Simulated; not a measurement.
Input (LC-wPBE/def2-TZVPD):

Input:
```yaml
crystal:
  periodic: [false, false, false]
  atoms:
    - {symbol: Sn, position_ang: [0.00434563, -0.00040758, 0.04862414]}
    - {symbol: H, position_ang: [-0.12919566, -1.28652501, -1.22463579]}
    - {symbol: H, position_ang: [-0.08808596, 1.30690401, -1.20657105]}
basis:
  gaussian:
    orbitals: def2-TZVPD
hamiltonian:
  xc: {name: LC-wPBE}
total_charge: -1
magnetization: {spin_polarized: true, initial_magnetization: 1}
output: {forces: true}
```

End of the output:

```
249 factors; integrals over basis functions are off by at most 4.1e-5 eV
mean field: 0.22 GiB planned
mean field evaluation 1: about -5864.3651 eV, gradient 9.5e0 eV
mean field evaluation 2: about -5864.7392 eV, gradient 6.4e0 eV
mean field evaluation 4: about -5864.8691 eV, gradient 2.8e-1 eV
mean field evaluation 8: about -5864.8656 eV, gradient 7.3e-2 eV
mean field evaluation 16: about -5864.8657 eV, gradient 6.2e-5 eV
mean field -5864.86566158 eV, -215.5298377143 hartree, gradient 2.0e-5 eV, S^2 0.759959; 0 other end points of the search recorded, 0 dependent functions left out
the calculation of the forces begins
reference -5864.86566158 eV, -215.5298377144 hartree; 13, 12 occupied and 61, 62 virtual orbitals, 506 factors
Total energy: -5864.86566158 eV, -215.5298377144 hartree
Atom 0 at     0.004346    -0.000408     0.048624 Å, force    -0.037618     0.003528    -0.420916 eV/Å
Atom 1 at    -0.129196    -1.286525    -1.224636 Å, force     0.021997     0.199382     0.211859 eV/Å
Atom 2 at    -0.088086     1.306904    -1.206571 Å, force     0.015621    -0.202910     0.209057 eV/Å
Dipole moment:     0.020477    -0.001921     0.229125 e Å
```
